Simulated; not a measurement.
Results of a calculation; reference values are marked as such.
All-electron atom: Fm in [Rn] 5f12 7s2. Level of theory: Dirac Kohn-Sham, PBE, spin-unpolarised, spherical densities, point nucleus; open shells are shared between the two j in proportion to 2j + 1; speed of light set to 411.108 atomic units (3 times the physical value, a model run) (a radial shooting solver on a logarithmic mesh with Libxc functionals).

Unscreened Slater integrals over Kohn-Sham orbitals (hartree). Large and small components are both included. Empty in this configuration: 6d3/2.

| integral | value |
|---|---|
| F0(7s1/2,7s1/2) | 0.19806 |
| F0(7s1/2,5f7/2) | 0.25646 |
| G3(7s1/2,5f7/2) | 0.0076160 |
| F0(7s1/2,5f5/2) | 0.25650 |
| G3(7s1/2,5f5/2) | 0.0075717 |
| F0(7s1/2,6p3/2) | 0.24845 |
| G1(7s1/2,6p3/2) | 0.014911 |
| F0(7s1/2,6d3/2) | 0.22371 |
| G2(7s1/2,6d3/2) | 0.075553 |
| F0(5f7/2,5f7/2) | 0.88284 |
| F2(5f7/2,5f7/2) | 0.43731 |
| F4(5f7/2,5f7/2) | 0.28573 |
| F6(5f7/2,5f7/2) | 0.20996 |
| F0(5f7/2,5f5/2) | 0.88434 |
| F2(5f7/2,5f5/2) | 0.43814 |
| F4(5f7/2,5f5/2) | 0.28630 |
| G2(5f7/2,5f5/2) | 0.43807 |
| G4(5f7/2,5f5/2) | 0.28626 |
| G6(5f7/2,5f5/2) | 0.21036 |
| F0(5f7/2,6p3/2) | 0.61526 |
| F2(5f7/2,6p3/2) | 0.24158 |
| G2(5f7/2,6p3/2) | 0.13262 |
| G4(5f7/2,6p3/2) | 0.10055 |
| F0(5f7/2,6d3/2) | 0.37973 |
| F2(5f7/2,6d3/2) | 0.092667 |
| G3(5f7/2,6d3/2) | 0.032145 |
| G5(5f7/2,6d3/2) | 0.024313 |
| F0(5f5/2,5f5/2) | 0.88585 |
| F2(5f5/2,5f5/2) | 0.43897 |
| F4(5f5/2,5f5/2) | 0.28687 |
| F0(5f5/2,6p3/2) | 0.61572 |
| F2(5f5/2,6p3/2) | 0.24117 |
| G2(5f5/2,6p3/2) | 0.13172 |
| G4(5f5/2,6p3/2) | 0.099978 |
| F0(5f5/2,6d3/2) | 0.37986 |
| F2(5f5/2,6d3/2) | 0.092331 |
| G1(5f5/2,6d3/2) | 0.041677 |
| G3(5f5/2,6d3/2) | 0.031836 |
| F0(6p3/2,6p3/2) | 0.52241 |
| F2(6p3/2,6p3/2) | 0.28475 |
| F0(6p3/2,6d3/2) | 0.35601 |
| F2(6p3/2,6d3/2) | 0.15331 |
| G1(6p3/2,6d3/2) | 0.16780 |
| G3(6p3/2,6d3/2) | 0.10260 |
| F0(6d3/2,6d3/2) | 0.28378 |
| F2(6d3/2,6d3/2) | 0.13783 |

Time and hardware: the calculation behind this took 0.32 s (wall time) on one thread of Intel Xeon Platinum 8259CL. The host was shared, so the time is rough.
